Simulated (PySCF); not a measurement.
# cyclo-(H2SnCH2)2: computed shieldings and shifts

cyclo-(H2SnCH2)2, C2H8Sn2, point group D2h.

Geometry (Å), atoms numbered from 1 in this order:
```xyz
12

Sn   -0.440   -0.945    1.170
H    -1.939   -1.781    1.223
H     0.487   -1.301    2.572
C    -0.625    1.183    0.719
Sn    0.458    0.931   -1.161
H     1.959    1.765   -1.216
H    -0.469    1.282   -2.564
C     0.644   -1.197   -0.709
H    -0.121    1.844    1.439
H    -1.663    1.526    0.595
H     0.141   -1.854   -1.432
H     1.683   -1.535   -0.585
```

GIAO calculations in PySCF 2.14.0 with density-fitted response routines on the PBE0-D3(BJ)/def2-SVP structure: isolated species, scalar relativity only through the core potential, equivalent atoms averaged; basis pcSseg-1 (def2-TZVP on Sn).

Problem. Give the isotropic shieldings (ppm) with PBE0, wB97X-D.

Solution. 
```tsv
atoms	environment	PBE0	wB97X-D
C4/C8	carbon bonded to 2 Sn, 2 H	175.6	179.4
H2/H3/H6/H7	hydrogen on a Sn bonded to 2 C	25.81	26.06
H9/H10/H11/H12	hydrogen on a carbon bonded to 2 Sn	29.85	30.14
HOMO–LUMO gap (eV)	–	6.69	10.01
```

Problem. And the chemical shifts, against references computed in the same way?

Solution. 
```
         atoms  nucleus, reference  PBE0  wB97X-D
         C4/C8            ¹³C, TMS   8.8      5.2
   H2/H3/H6/H7             ¹H, TMS  5.46     5.32
H9/H10/H11/H12             ¹H, TMS  1.41     1.24
```

Problem. Which part of the shielding of C4/C8 depends on the functional?

Solution. Diamagnetic: PBE0 251, wB97X-D 251 ppm; paramagnetic: PBE0 -75, wB97X-D -71 ppm. The diamagnetic part, set mainly by inner electrons, hardly moves; the paramagnetic part goes with low-lying magnetically allowed excitations and carries the spread.

Sn is described by an effective core potential, so it has no shielding of its own here; spin–orbit effects on the atoms bonded to it, which can be large, are absent, and the values of these neighbours are rough.

Wall time of the runs with 12 atoms in the input: PBE0/pcSseg-1 Sn:def2-TZVP NMR shielding, 66 s; wB97X-D/pcSseg-1 Sn:def2-TZVP NMR shielding, 66 s. They ran on one thread of Intel Xeon at 2.5 GHz. Each time covers all that its run computed. The hosts were shared with other jobs.
